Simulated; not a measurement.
All numbers were calculated with an electronic-structure code.

Basis-set series for CH$_{6}$SeSiSn (`[CH2]1[Se][SiH2][SnH2]1`). Charge 0, multiplicity 1. Sn takes the def2 core potential. Geometry: relaxed with PBE0-D4/def2-TZVP.

Z-matrix (Å, degrees):
```
Sn
Se 1 3.235
C 1 2.173 2 36.6
Si 1 2.554 2 44.9 3 -179.1
H 1 1.709 2 125.4 3 -81.2
H 1 1.709 2 124.4 3 82.4
H 3 1.089 1 113.3 2 -117.1
H 3 1.089 1 113.4 2 117.1
H 4 1.488 1 118.8 2 -113.3
H 4 1.488 1 118.6 2 113.3
```

```json
{"functional": "PBE0-D4", "basis": "def2-TZVPP", "functions": "255", "energy (Eh)": "-2946.64492", "HOMO (eV)": "-6.61", "LUMO (eV)": "-1.08"}
{"functional": "PBE0-D4", "basis": "def2-QZVPP", "functions": "478", "energy (Eh)": "-2946.70926", "HOMO (eV)": "-6.63", "LUMO (eV)": "-1.13"}
{"functional": "ωB97M-V", "basis": "def2-TZVPP", "functions": "255", "energy (Eh)": "-2946.84760", "HOMO (eV)": "-8.75", "LUMO (eV)": "0.47"}
{"functional": "ωB97M-V", "basis": "def2-QZVPP", "functions": "478", "energy (Eh)": "-2946.90977", "HOMO (eV)": "-8.77", "LUMO (eV)": "0.31"}
```

(1) Give the rows for def2-SVP. (Best estimate.)

Results:

(1) The calculation gave: 
| functional | basis | functions | energy (Eh) | HOMO (eV) | LUMO (eV) |
| --- | --- | --- | --- | --- | --- |
| PBE0-D4 | def2-SVP | 120 | -2946.19372 | -6.50 | -0.86 |
| ωB97M-V | def2-SVP | 120 | -2946.39321 | -8.61 | 0.90 |

Positive LUMOs are unbound and depend on the basis. Scalar relativity is left out up to krypton.

Wall times of runs on this molecule (10 atoms): PBE0-D4/def2-SVP single point, 2.2 s; wB97M-V/def2-SVP single point, 7.5 s; B97M-V/def2-TZVPP single point, 12 s; wB97M-V/def2-TZVPP single point, 18 s; wB97M-V/def2-QZVPP single point, 28 s; PBE0-D4/def2-TZVP vibrational analysis, 4.5 min. They ran on 4 threads of Intel Xeon Platinum 8259CL. The hosts were shared, and the program was a development build.
